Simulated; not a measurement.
Stretching the B1–I4 bond in BFHI (SMILES FBI) (multiplicity 1 held, fragments rigid). Energies count from the point at 2.136 Å.
Geometry at that point (charge 0, multiplicity 1):
```
atom    x (Å)    y (Å)    z (Å)
----  -------  -------  -------
B     -0.2447  -1.3335   0.8064
F      0.7923  -1.7438   1.4967
H     -1.2601  -1.9458   0.8179
I     -0.0877   0.4586  -0.3457
```

R- and RO- levels are restricted; in cc, def2 and unpolarised 6-31G sets they are followed outwards from rest. Unrestricted levels (U-) break spin symmetry where that is lower. Active spaces are followed from a long bond inwards. Levels need not reach the same state.

Correlated levels freeze the cores. Filled d and f shells under p-block atoms count as core.

Codes used: the program with Gaussian orbitals.  In def2 rows elements past Kr take small-core potentials, without spin–orbit coupling.

One of these levels gives 85.97 kcal/mol for the energy at R = 6.836 Å. Name it.
A) U-CCSD(T)/def2-SVP
B) R-CCSD(T)/def2-SVP
C) R-HF/def2-SVP
D) CASSCF(6,4)/def2-SVP

A, U-CCSD(T)/def2-SVP. The others give 156.15 (R-HF/def2-SVP), 49.91 (R-CCSD(T)/def2-SVP), 75.19 (CASSCF(6,4)/def2-SVP). Restricted coupled cluster breaks down this far out, where the perturbative triples overshoot and pull the curve down, so the low R-CCSD(T) value is a failure of the method and not the bond's true energy.

Doubts at one or more of the structures used: a restricted determinant that unrestricted orbitals would lower (R-HF/def2-SVP, R-CCSD(T)/def2-SVP); other coupled-cluster roots lie near (R-CCSD(T)/def2-SVP); T1 above 0.05 (R-CCSD(T)/def2-SVP); a spin-contaminated determinant (U-CCSD(T)/def2-SVP); active orbitals that take no part (CASSCF(6,4)/def2-SVP).
